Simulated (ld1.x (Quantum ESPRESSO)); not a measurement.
**protactinium (Pa): RRKJ pseudisation with LDA (PZ), scalar-relativistic reference atom.**

ld1.x (Quantum ESPRESSO) 7.5 input, shortened:

```
&input
   title='Pa', zed=91., rel=1, dft='PZ', iswitch=3,
   config='[Rn] 5f2 6d1 7s0 7p0'
 /
 &inputp
   pseudotype=2, tm=.false., rho0=0.001, lloc=0,
   nlcc=.false.
 /
4
6P  2  1   6.00   0.00  3.25  3.25  0.0
6D  3  2   1.00   0.00  3.75  3.75  0.0
5F  4  3   2.00   0.00  1.55  1.55  0.0
6S  1  0   2.00   0.00  1.68  1.68  0.0
 &test
   configts(1)='5f2 6s2 6p6 6d1 7s0 7p0'
 /
```

Poles of the logarithmic derivatives, all-electron (AE) and pseudo (PS). s: poles at -0.4, 3.6 (AE) and -0.4, 3.4 (PS) Ry. p: poles at -2.6, 0.6, 5.0 (AE) and -2.6, 0.4, 4.3 (PS) Ry. d: poles at -0.8, 2.2 (AE) and -0.8, 2.1 (PS) Ry. f: poles at -1.1, 1.1, 4.6 (AE) and -1.1, 1.2, 4.8 (PS) Ry. Test radius 4.04 bohr.

* Cutoffs needed: 80 Ry and 90 Ry (the cutoffs (Ry, on a coarse ladder) from which the occupation-weighted sum of valence levels, in a spherical-Bessel basis at the reference potential, stays within 10 and 1 mRy of its value at 400 Ry)
* Ghost test: no extra level below or beside the all-electron valence levels (p, d, f, s tested) (spherical-Bessel basis up to 400 Ry, 20 bohr box)
* Configuration tests: 4 of 9 tests not solved or not reliable; not counted: 5f2 6s2 6p6 6d1 7s1 7p0 (solver errors, printed error -1144 eV); 5f2 6s2 6p6 6d1 7s2 7p0 (pseudo-atom not self-consistent, printed error -1143 eV); 5f2 6s2 6p6 6d1 7s2 7p0 (spin-polarised) (pseudo-atom not self-consistent, printed error -1141 eV); 1 more

Cost: the calculation behind this took 11 s on one thread (processor not recorded).
